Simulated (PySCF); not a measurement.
Isomers of CH12N2Si4.

All values: PBE0/pcSseg-1 (PySCF) at GFN2-xTB geometries, gas phase, one conformer each.

Problem. Rank by the lowest IAO charge on any atom, highest value first.
A. `[SiH3:1][N:2]([SiH3:3])[Si@H:4]1[NH:5][CH2:6][SiH2:7]1` with Si1–N2–Si4–N5 152°
B. `[CH3:1][Si@@:2]1([NH2:3])[SiH2:4][SiH2:5][Si@@H:6]1[NH2:7]` with C1–Si2–N3–H 45° and -177°, Si5–Si6–N7–H 65° and -160°, C1–Si2–Si4–Si5 115°, Si2–Si4–Si5–Si6 5°, Si4–Si5–Si6–N7 102°, C1–Si2–Si6–Si5 -110°
C. `[SiH3:1][NH:2][Si@@H:3]1[SiH2:4][CH2:5][N:6]1[SiH3:7]` with Si1–N2–Si3–Si4 48°

Solution. B (-0.837 e), C (-0.939 e), A (-1.041 e).

Problem. Rank by HOMO energy, highest first.
A. `[NH2:1][Si@@H:2]1[CH2:3][Si@:4]([NH2:5])([SiH3:6])[SiH2:7]1` with H–N1–Si2–C3 -179° and 46°, C3–Si4–N5–H 60° and -78°
B. `[CH3:1][Si@@:2]1([NH2:3])[SiH2:4][SiH2:5][Si@H:6]1[NH2:7]` with C1–Si2–N3–H -43° and 177°, Si5–Si6–N7–H 42° and 179°
C. `[NH2:1][Si@@H:2]1[CH2:3][Si@@:4]([NH2:5])([SiH3:6])[SiH2:7]1` with H–N1–Si2–C3 -58° and 167°, C3–Si4–N5–H 78° and -58°, N1–Si2–C3–Si4 -101°, Si2–C3–Si4–N5 100°, C3–Si4–Si7–Si2 7°, N1–Si2–Si7–Si4 100°
D. `C[Si@@H]1N[SiH2][SiH2]N1[SiH3]`

Solution. B (-5.93 eV), A (-6.57 eV), C (-6.84 eV), D (-7.19 eV).

Problem. Rank by the highest IAO charge on any atom, lowest value first.
A. `[SiH3:1][NH:2][Si@@H:3]1[CH2:4][SiH2:5][N:6]1[SiH3:7]` with Si1–N2–Si3–C4 169°
B. `[CH3:1][Si@@:2]1([NH2:3])[SiH2:4][SiH2:5][Si@@H:6]1[NH2:7]` with C1–Si2–N3–H 45° and -177°, Si5–Si6–N7–H 65° and -160°, C1–Si2–Si4–Si5 115°, Si2–Si4–Si5–Si6 5°, Si4–Si5–Si6–N7 102°, C1–Si2–Si6–Si5 -110°
C. `[NH2:1][Si@@H:2]1[CH2:3][Si@@:4]([NH2:5])([SiH3:6])[SiH2:7]1` with H–N1–Si2–C3 -58° and 167°, C3–Si4–N5–H 78° and -58°, N1–Si2–C3–Si4 -101°, Si2–C3–Si4–N5 100°, C3–Si4–Si7–Si2 7°, N1–Si2–Si7–Si4 100°
D. `C[Si@@H]1N[SiH2][SiH2]N1[SiH3]`
E. `[CH3:1][Si@@:2]1([NH2:3])[SiH2:4][SiH2:5][Si@H:6]1[NH2:7]` with C1–Si2–N3–H -43° and 177°, Si5–Si6–N7–H 42° and 179°
F. `[SiH3:1][NH:2][Si@@H:3]1[SiH2:4][CH2:5][N:6]1[SiH3:7]` with Si1–N2–Si3–Si4 48°

Solution. E (+0.620 e), B (+0.661 e), C (+0.766 e), F (+0.866 e), A (+1.115 e), D (+1.147 e).

All values together:

```tsv
SMILES	μ (D)	HOMO (eV)	LUMO (eV)	lowest IAO charge (e)	highest IAO charge (e)	lowest Hirshfeld charge (e)	highest Hirshfeld charge (e)
[SiH3]N[Si@@H]1C[SiH2]N1[SiH3]	1.34	-7.20	-0.24	-1.050 (N)	+1.115 (Si)	-0.359 (N)	+0.418 (Si)
[SiH3]N([SiH3])[Si@H]1C[SiH2]N1	0.29	-7.29	-0.06	-1.052 (N)	+1.127 (Si)	-0.351 (N)	+0.411 (Si)
[SiH3]N([SiH3])[Si@H]1NC[SiH2]1	0.71	-6.80	-0.18	-1.041 (N)	+0.869 (Si)	-0.350 (N)	+0.342 (Si)
N[Si@@H]1C[Si@@](N)([SiH3])[SiH2]1	2.54	-6.84	-0.92	-0.843 (C)	+0.766 (Si)	-0.322 (N)	+0.296 (Si)
N[Si@@H]1CN([SiH3])[SiH2][SiH2]1	2.04	-6.58	-0.54	-0.841 (N)	+0.770 (Si)	-0.319 (N)	+0.339 (Si)
[SiH3]N[Si@@H]1[SiH2]CN1[SiH3]	0.92	-6.77	-0.18	-0.939 (N)	+0.866 (Si)	-0.330 (N)	+0.352 (Si)
N[Si@@H]1C[Si@](N)([SiH3])[SiH2]1	0.71	-6.57	-1.15	-0.848 (C)	+0.774 (Si)	-0.321 (N)	+0.300 (Si)
C[Si@@]1(N)[SiH2][SiH2][Si@@H]1N	2.16	-6.45	-1.27	-0.837 (N)	+0.661 (Si)	-0.321 (N)	+0.257 (Si)
C[Si@@H]1N[SiH2][SiH2]N1[SiH3]	1.01	-7.19	-0.41	-1.030 (N)	+1.147 (Si)	-0.346 (N)	+0.415 (Si)
C[Si@@]1(N)[SiH2][SiH2][Si@H]1N	2.51	-5.93	-1.52	-0.825 (N)	+0.620 (Si)	-0.321 (N)	+0.244 (Si)
```

Conformers: `[SiH3:1][NH:2][Si@@H:3]1[CH2:4][SiH2:5][N:6]1[SiH3:7]` with Si1–N2–Si3–C4 169°; `[SiH3:1][N:2]([SiH3:3])[Si@H:4]1[CH2:5][SiH2:6][NH:7]1` with Si1–N2–Si4–C5 -114°; `[SiH3:1][N:2]([SiH3:3])[Si@H:4]1[NH:5][CH2:6][SiH2:7]1` with Si1–N2–Si4–N5 152°; `[NH2:1][Si@@H:2]1[CH2:3][Si@@:4]([NH2:5])([SiH3:6])[SiH2:7]1` with H–N1–Si2–C3 -58° and 167°, C3–Si4–N5–H 78° and -58°, N1–Si2–C3–Si4 -101°, Si2–C3–Si4–N5 100°, C3–Si4–Si7–Si2 7°, N1–Si2–Si7–Si4 100°; `[NH2:1][Si@@H:2]1[CH2:3][N:4]([SiH3:5])[SiH2:6][SiH2:7]1` with H–N1–Si2–C3 -48° and 175°, N1–Si2–C3–N4 -147°, Si2–C3–N4–Si5 -145°, C3–N4–Si6–Si7 -37°, N4–Si6–Si7–Si2 11°; `[SiH3:1][NH:2][Si@@H:3]1[SiH2:4][CH2:5][N:6]1[SiH3:7]` with Si1–N2–Si3–Si4 48°; `[NH2:1][Si@@H:2]1[CH2:3][Si@:4]([NH2:5])([SiH3:6])[SiH2:7]1` with H–N1–Si2–C3 -179° and 46°, C3–Si4–N5–H 60° and -78°; `[CH3:1][Si@@:2]1([NH2:3])[SiH2:4][SiH2:5][Si@@H:6]1[NH2:7]` with C1–Si2–N3–H 45° and -177°, Si5–Si6–N7–H 65° and -160°, C1–Si2–Si4–Si5 115°, Si2–Si4–Si5–Si6 5°, Si4–Si5–Si6–N7 102°, C1–Si2–Si6–Si5 -110°; `[CH3:1][Si@@:2]1([NH2:3])[SiH2:4][SiH2:5][Si@H:6]1[NH2:7]` with C1–Si2–N3–H -43° and 177°, Si5–Si6–N7–H 42° and 179°.

Timing: 10 timed runs behind this (PBE0/pcSseg-1 NMR shielding; inputs of 19 atoms) needed 38 s to 2 min of wall time each (median 69 s), on one thread of various Arm Neoverse and Intel Xeon processors. The hosts were shared with other jobs.
